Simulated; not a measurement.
Reaction (formal exchange of groups at the Hf–I bond): `[F][Hf]([F])([F])[I]` + CH₄ → `[CH3][Hf]([F])([F])[F]` + HI

Isolated molecules relaxed with PBE0-D4/def2-TZVP; ΔE leaves out vibrations. CCSD(T)/CBS is the MP2 limit (def2-TZVPP, def2-QZVPP) plus CCSD(T) − MP2 in def2-TZVPP, frozen cores. This one scheme is used for every species. Functionals use def2-TZVPP. HSE06 is defined as in plane-wave codes. Elements past krypton have def2 core potentials. For Hf, I outer-core shells are correlated without core-valence functions, which leaves a few kJ/mol of doubt a bond.

```
             level  ΔE (kJ/mol)  difference from CCSD(T)/CBS
          BHLYP-D4        195.1                          7.3
               PBE        182.1                         -5.7
              PBE0        187.6                         -0.2
           r2SCANh        192.9                          5.1
             HSE06        187.9                          0.1
      MP2/def2-SVP        191.8                          4.0
    MP2/def2-TZVPP        198.2                         10.4
SCS-MP2/def2-TZVPP        193.8                          6.0
CCSD(T)/def2-TZVPP        186.9                         -0.9
      HF/CBS(def2)        203.3                         15.5
       CCSD(T)/CBS        187.8                            0
```

Largest T1 diagnostic among the species: 0.016.

From BLYP to BHLYP (50 % exact exchange), in def2-TZVPP and without D4, ΔE moves by +11.7 kJ/mol. Leaving LDA and LC-ωPBE aside and taking each functional with its dispersion term where it has one, the values, not all of them listed here, spread over 14.8 kJ/mol, from BLYP-D4 to PBE-QIDH. LDA lies −3.6 kJ/mol from PBE without D4.

CCSD(T)/CBS has its own doubt, a few kJ/mol and more with outer-core shells, so smaller differences from it don't rank the levels.

Wall times of runs on species here (2 to 8 atoms): BLYP-D4/def2-TZVPP single point (4 runs), 0.25 to 1.5 s each on 2 to 4 threads; LC-wPBE/def2-TZVPP single point (2 runs), 1.9 s each on 4 threads; PBE0-D4/def2-TZVP relaxation (4 runs), 0.85 to 16 s each on 2 to 4 threads; CCSD(T)/def2-TZVPP single point (4 runs), 0.55 s to 2.4 min each on 2 to 4 threads. The processor was Arm Neoverse V2 (where recorded). Some hosts were shared with other jobs. The program was a development build.
